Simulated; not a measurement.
The numbers below are computed, except where a source is named.
All-electron atom: the europium ion Eu2+ in [Kr] 4d10 4f7 5s2 5p5.5 6p0.5 (fractional occupations, a model configuration). Level of theory: scalar-relativistic Kohn-Sham, SCAN, spin-polarised, spherical densities, finite nucleus; open shells are filled with parallel spins first (spin-orbit coupling, left out, can overturn this in heavy ions); meta-GGA in the generalised Kohn-Sham scheme; Fermi nuclear charge, rms radius 5.1115 fm (a radial shooting solver on a logarithmic mesh with Libxc functionals).

Local quantities along the radius. ELF = 1/(1 + alpha^2) is the electron localisation function; alpha = (tau - tau_W)/tau_unif compares the Pauli kinetic energy density with that of the uniform gas (summed over spins). tau is taken from the large components.

r (bohr)    ELF    alpha
0.002009  0.999  0.02695
0.002339  0.999  0.02843
0.002723  0.999  0.03038
0.003195  0.999  0.03307
0.00372   0.999  0.03644
0.00433   0.998  0.04088
0.005082  0.998  0.04716
0.005916  0.997  0.05531
0.006887  0.996  0.06658
0.008082  0.993  0.08354
0.009409  0.989   0.1072
0.01095   0.980   0.1426
0.01275   0.963   0.1969
0.01496   0.923   0.2879
0.01742   0.846   0.4260
0.02028   0.711   0.6377
0.0238    0.525   0.9506
0.02771   0.385    1.265
0.03225   0.326    1.436
0.03785   0.362    1.328
0.04407   0.475    1.051
0.0513    0.618   0.7865
0.05972   0.717   0.6279
0.07008   0.745   0.5850
0.08159   0.689   0.6722
0.09498   0.541   0.9209
0.1115    0.378    1.284
0.1298    0.342    1.387
0.1511    0.452    1.102
0.1773    0.639   0.7515
0.2064    0.739   0.5947
0.2402    0.725   0.6167
0.2797    0.543   0.9182
0.3282    0.270    1.644
0.3821    0.244    1.762
0.4448    0.472    1.057
0.522     0.699   0.6556
0.6077    0.731   0.6061
0.7075    0.645   0.7418
0.8302    0.457    1.090
0.9665    0.340    1.393
1.125     0.366    1.315
1.31      0.495    1.011
1.537     0.619   0.7853
1.789     0.617   0.7878
2.083     0.497    1.006
2.445     0.231    1.822
2.846     0.056    4.094
3.313     0.025    6.215
3.888     0.060    3.962
4.526     0.155    2.336
5.269     0.179    2.142
6.134     0.111    2.835
7.199     0.037    5.102
8.381     0.007    11.58
9.756     0.001    34.34

On this mesh the ELF has minima near r = 0.032, 0.13, 0.38, 0.97, 3.3 bohr, which separate the shells, and maxima near 0.070 (0.75), 0.21 (0.74), 0.61 (0.73), 1.5 (0.62), 5.3 (0.18).

Run time: the calculation behind this took 0.3 s (wall time) on one thread of Arm Neoverse V2. The host was shared with other jobs.
